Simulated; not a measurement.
Problem. Numerical settings for neutral polonium, [Hg] 6p4. Method: Dirac Kohn-Sham, PBE, spin-unpolarised, spherical densities, point nucleus; open shells fill j = l - 1/2 first; computed with a radial shooting solver on a logarithmic mesh with Libxc functionals. The defaults (mesh step 0.008 in ln r, mesh end at 40 bohr or more with all orbitals vanishing there, Anderson mixing 0.5 over 9 steps, residual threshold near 1e-9 with the energy settled to 1e-9 hartree or 1e-11 of itself, here a cap of 54 iterations) give E = -22247.808 hartree and 6p3/2 at -4.749 eV in 14 iterations. Run on one thread of a shared host, so times are rough (Arm Neoverse V2): 0.18 s of CPU time, 0.18 s wall, 14 iterations on 2728 mesh points. One setting is changed at a time: mesh step in ln r 0.012; mesh step in ln r 0.03; mesh step in ln r 0.003; residual threshold 0.1; residual threshold 1e-13; mixing 0.05; linear mixing, mixing 0.2; linear mixing, mixing 1; mixing history 3; iteration cap 5. Which runs fail to converge, and which converge to a wrong energy?

Solution. Not converged within the cap: linear mixing, mixing 0.2; linear mixing, mixing 1; iteration cap 5. No run marked as converged misses the energy by more than 1 mhartree.
